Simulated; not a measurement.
Reactions of `C=C(O)S[SiH3]`.

Program: an electronic-structure code. Geometries: PBE0-D4/def2-TZVP. ΔE: electronic, gas phase. CBS: MP2 limit from def2 TZ/QZ plus the TZ coupled-cluster correction, frozen cores. This one scheme is used for every species. One conformer a species, not always the lowest.

```json
{"reaction": "`C=C(O)S[SiH3]` + HCl → `C=C(Cl)S[SiH3]` + H₂O", "CCSD/CBS(def2) (kJ/mol)": "2", "CCSD(T)/CBS(def2) (kJ/mol)": "0"}
{"reaction": "`C=C(O)S[SiH3]` + `C[CH2][AlH][AlH2]` → `C[CH]([SiH3])[AlH][AlH2]` + `C=C(O)S`", "CCSD/CBS(def2) (kJ/mol)": "49", "CCSD(T)/CBS(def2) (kJ/mol)": "49"}
{"reaction": "`C=C(O)S[SiH3]` → `S[SiH]1CCO1`", "CCSD/CBS(def2) (kJ/mol)": "-167", "CCSD(T)/CBS(def2) (kJ/mol)": "-162"}
{"reaction": "`C=C(O)S[SiH3]` + CH₃OH → `C=C(O)OC` + `[SiH3]S`", "CCSD/CBS(def2) (kJ/mol)": "-18", "CCSD(T)/CBS(def2) (kJ/mol)": "-14"}
{"reaction": "`C=C(O)S[SiH3]` → `[SiH3]O/C=C\\S`", "CCSD/CBS(def2) (kJ/mol)": "-28", "CCSD(T)/CBS(def2) (kJ/mol)": "-24"}
{"reaction": "`C=C(O)S[SiH3]` → `CSC1O[SiH2]1`", "CCSD/CBS(def2) (kJ/mol)": "36", "CCSD(T)/CBS(def2) (kJ/mol)": "36"}
{"reaction": "`C=C(O)S[SiH3]` → `C[SiH](S)C=O`", "CCSD/CBS(def2) (kJ/mol)": "-81", "CCSD(T)/CBS(def2) (kJ/mol)": "-78"}
{"reaction": "`C=C(O)S[SiH3]` → `CC1(O)[SiH2]S1`", "CCSD/CBS(def2) (kJ/mol)": "-4", "CCSD(T)/CBS(def2) (kJ/mol)": "-6"}
{"reaction": "`C=C(O)S[SiH3]` → `C[Si]1(S)CO1`", "CCSD/CBS(def2) (kJ/mol)": "-123", "CCSD(T)/CBS(def2) (kJ/mol)": "-121"}
{"reaction": "`C=C(O)S[SiH3]` + `O[SiH2]N[SiH3]` → `[SiH3]N[SiH2]O[SiH3]` + `C=C(O)S`", "CCSD/CBS(def2) (kJ/mol)": "-52", "CCSD(T)/CBS(def2) (kJ/mol)": "-48"}
```

Largest T1 diagnostic: 0.014, for `CSC1O[SiH2]1`.

Wall-clock times of runs on species here (2 to 15 atoms): PBE0-D4/def2-TZVP relaxation (18 runs), 0.65 s to 4 min each on 2 to 4 threads, plus one NVIDIA H100 GPU for one of the runs; PBE0-D4/def2-TZVP vibrational analysis (10 runs), 0.8 s to 4.2 min each on 2 to 4 threads. They ran on various AMD EPYC, Arm Neoverse and Intel Xeon processors (where recorded). Some hosts and some GPUs were shared, so the times are rough. The program was a development build.
